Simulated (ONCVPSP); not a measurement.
**Logarithmic derivatives: Cm (Z = 96), ONCV**

- Element: Cm (Z = 96)
- Generator: ONCVPSP 4.0.1
- Type: optimised norm-conserving Vanderbilt (ONCV)
- Functional: PBE
- Relativity: scalar-relativistic
- Frozen core: [Xe] 4f14 5d10
- Valence charge: 18
- Reference configuration: 5f7 6s2 6p6 6d1 7s2
- Partial waves: 6s+7s: rc 2.30 bohr, ncon 4, nbas 7, qcut 6.5 1/bohr, 3 projectors, debl 1.6 Ha; 6p: rc 2.35 bohr, ncon 5, nbas 8, qcut 7.3 1/bohr, 2 projectors, debl 3.2 Ha; 6d: rc 2.85 bohr, ncon 4, nbas 7, qcut 3.8 1/bohr, 2 projectors, debl 0.8 Ha; 5f: rc 1.30 bohr, ncon 3, nbas 8, qcut 11.4 1/bohr, 2 projectors, debl 3.8 Ha
- Local potential: polynomial inside 0.90 bohr (lpopt 5, dvloc0 3 Ha)
- Core correction: none

The phase is arctan(r·R′/R) of the radial function R(r), unwrapped; energies in Ha, scanned from -4 to 5 Ha. A pole is an energy at which the radial function vanishes at the test radius. The pseudo phase is shifted by a multiple of π to meet the all-electron one at the reference energy, and phase errors are pseudo minus all-electron; the curves can meet again beyond the range given. Levels narrower than the energy grid can be missing from the lists of poles. Where the grid stepped over a known ghost or core level, its pole and its step of π were put in at the level’s energy.

Q: For each channel, where are the poles, and over which energies does the pseudopotential scatter like the atom?

A:

| channel | radius (bohr) | reference energy (Ha) | poles, all-electron | poles, pseudo | unbroken range about the reference energy with phases within 0.05 rad | phase error 1 Ha above the reference energy (rad) |
| --- | --- | --- | --- | --- | --- | --- |
| s | 2.33 | -0.17 | -1.91, 3.15 | -1.91, 3.15 | the whole range | +0.000 |
| p | 2.39 | -0.95 | -0.56, 4.35 | -0.56, 4.33 | the whole range | -0.000 |
| d | 2.89 | -0.07 | 0.46, 3.67 | -0.55, 0.46, 3.63 | -0.5 to 4.9 | +0.000 |
| f | 1.32 | -0.25 | 1.65 | 1.65 | the whole range | +0.000 |

Note: ghosts flagged at negative energy: s at -466.8 eV, p at -187.3 eV, d at -14.8 eV; no localised positive-energy state flagged. A true bound ghost makes a file unfit for plane-wave use.

Phases in the p channel:

```csv
E (Ha),all-electron,pseudo
-3.98,1.372,1.372
-3.50,1.350,1.350
-3.02,1.318,1.318
-2.54,1.267,1.267
-2.06,1.166,1.166
-1.58,0.820,0.820
-1.10,-1.007,-1.007
-0.62,-1.546,-1.546
-0.14,-1.709,-1.710
0.34,-1.853,-1.854
0.82,-2.117,-2.118
1.30,-3.001,-3.002
1.78,-4.107,-4.107
2.26,-4.425,-4.425
2.74,-4.549,-4.550
3.22,-4.618,-4.618
3.70,-4.665,-4.665
4.18,-4.701,-4.702
4.66,-4.733,-4.735
```

The ONCVPSP run behind this took 5.2 s of wall time on one thread (processor not recorded).
